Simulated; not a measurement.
CH4FGaOSi. The species carries charge 0 and has multiplicity 1. The bonds changed during the relaxation, so this is another structure than the one it started from. The structure was optimised at the PBE0-D4/def2-TZVP level. It is one conformer, not always the lowest.

```xyz
9

O     0.013    1.335   -0.838
C     0.371    0.015   -0.824
Si   -0.456   -1.280   -0.031
Ga    0.703    1.280    1.815
F    -1.026    0.844    2.141
H     0.685    1.849   -1.295
H     1.332   -0.221   -1.278
H    -1.804   -1.229    0.550
H     0.183   -2.593   -0.239
```

(1) What is the dipole moment at r2SCAN/def2-TZVPP? (An estimate is asked.)

(2) And with PBE, B3LYP, ωB97M-V? (Estimate.)

(3) Give the Mulliken charges with r2SCAN, B3LYP, PBE in def2-TZVPP. (Estimate.)

Answers

(1) The calculation gave: 3.42 D, with components (2.29, -0.24, -2.52) D in this frame, pointing from negative to positive charge.

(2) The calculation gave: PBE 3.37 D, B3LYP 3.44 D, ωB97M-V 3.32 D.

(3) Computed: 
| atom | r2SCAN | B3LYP | PBE |
| --- | --- | --- | --- |
| O1 | -0.28 | -0.27 | -0.23 |
| C2 | -0.12 | -0.10 | -0.10 |
| Si3 | 0.23 | 0.18 | 0.14 |
| Ga4 | 0.32 | 0.36 | 0.29 |
| F5 | -0.43 | -0.44 | -0.39 |
| H6 | 0.23 | 0.21 | 0.21 |
| H7 | 0.12 | 0.11 | 0.11 |
| H8 | -0.02 | -0.01 | 0.00 |
| H9 | -0.04 | -0.04 | -0.03 |

B3LYP here is the variant with VWN-RPA as its local correlation; programs differ in this.

Wall-clock times of runs on this molecule (9 atoms): PBE0-D4/def2-TZVPP single point, 3.8 s; wB97M-V/def2-TZVPP single point, 14 s; PBE0-D4/def2-TZVP relaxation, 47 s. They ran on 4 threads of Arm Neoverse V1. The hosts were shared with other jobs. The program was a development build.
